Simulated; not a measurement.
Reactions of AlFH$_{4}$N$_{2}$, SMILES `[NH2][Al]([NH2])[F]`.

Isolated molecules relaxed with PBE0-D4/def2-TZVP; ΔE leaves out vibrations. CCSD(T)/CBS adds triple-zeta CCSD(T) − MP2 to the extrapolated MP2 energy (def2 sets, frozen cores). This one scheme is used for every species. Functionals use def2-TZVPP. B3LYP here is the variant with VWN-RPA as its local correlation; programs differ in this. def2 core potentials past Kr. For Ga, In, Ta outer-core shells are correlated without core-valence functions, which leaves a few kJ/mol of doubt a bond. Scalar relativity is left out up to krypton. Each species was taken in one conformer, which may not be the lowest.

```json
{"reaction": "`[NH2][Al]([NH2])[F]` + `S[SiH2][GaH2]` → `[NH2][Al]([F])[SH]` + `N[SiH2][GaH2]`", "CCSD(T)/CBS(def2) (eV)": "?"}
{"reaction": "`[NH2][Al]([NH2])[F]` + `O[PH][InH2]` → `[NH2][Al]([F])[PH]O` + `[NH2][InH2]`", "CCSD(T)/CBS(def2) (eV)": "0.74"}
{"reaction": "`[NH2][Al]([NH2])[F]` + silanol → `[NH2][Al]([F])[O][SiH3]` + NH₃", "CCSD(T)/CBS(def2) (eV)": "?"}
{"reaction": "`[NH2][Al]([NH2])[F]` + H₂O → `[NH2][Al]([OH])[F]` + NH₃", "CCSD(T)/CBS(def2) (eV)": "-0.45"}
{"reaction": "`[NH2][Al]([NH2])[F]` + `C[N](C)[In]([OH])[O][SiH3]` → `[NH2][Al]([NH2])[O][SiH3]` + `C[N](C)[In]([OH])[F]`", "CCSD(T)/CBS(def2) (eV)": "0.18"}
{"reaction": "`[NH2][Al]([NH2])[F]` + `C#C[SiH2]CC` → `C[CH2][Al]([NH2])[NH2]` + `C#C[SiH2]F`", "CCSD(T)/CBS(def2) (eV)": "0.67"}
{"reaction": "`[NH2][Al]([NH2])[F]` + acetylene → `C#[C][Al]([NH2])[NH2]` + H–F", "CCSD(T)/CBS(def2) (eV)": "1.22"}
{"reaction": "`[NH2][Al]([NH2])[F]` + silanol → `[NH2][Al]([NH2])[O][SiH3]` + H–F", "CCSD(T)/CBS(def2) (eV)": "?"}
{"reaction": "`[NH2][Al]([NH2])[F]` + `[NH2][Ta]([NH2])(=[O])[OH]` → `[NH2][Al]([NH2])[OH]` + `[NH2][Ta]([NH2])(=[O])[F]`", "CCSD(T)/CBS(def2) (eV)": "0.19"}
{"reaction": "`[NH2][Al]([NH2])[F]` + `BB(N)O` → `[BH2][Al]([NH2])[NH2]` + `NB(O)F`", "CCSD(T)/CBS(def2) (eV)": "0.62"}
```

(1) Fill in the missing values. (Best estimate.)

Largest T1 diagnostic: 0.020, for `[NH2][Ta]([NH2])(=[O])[F]`.

Answers

(1) The program gave: `[NH2][Al]([NH2])[F]` + `S[SiH2][GaH2]` → `[NH2][Al]([F])[SH]` + `N[SiH2][GaH2]`: -0.04 eV; `[NH2][Al]([NH2])[F]` + silanol → `[NH2][Al]([F])[O][SiH3]` + NH₃: -0.77 eV; `[NH2][Al]([NH2])[F]` + silanol → `[NH2][Al]([NH2])[O][SiH3]` + H–F: +0.26 eV.

Wall-clock times of runs on species here (2 to 17 atoms): PBE0-D4/def2-TZVPP single point (27 runs), 0.15 to 6 s each on 2 to 4 threads, plus one NVIDIA H100 GPU for 2 of the runs; PBE0-D4/def2-TZVP relaxation (27 runs), 0.76 to 70 s each on 2 to 4 threads, plus one NVIDIA H100 GPU for 2 of the runs; CCSD(T)/def2-TZVPP single point (27 runs), 0.25 s to 9.6 min each on 2 to 4 threads, plus one NVIDIA H100 GPU for 4 of the runs; PBE0-D4/def2-TZVP vibrational analysis (24 runs), 0.8 s to 4.4 min each on 2 to 4 threads. They ran on various AMD EPYC, Arm Neoverse and Intel Xeon processors (where recorded). Some hosts and some GPUs were shared with other jobs. The program was a development build.
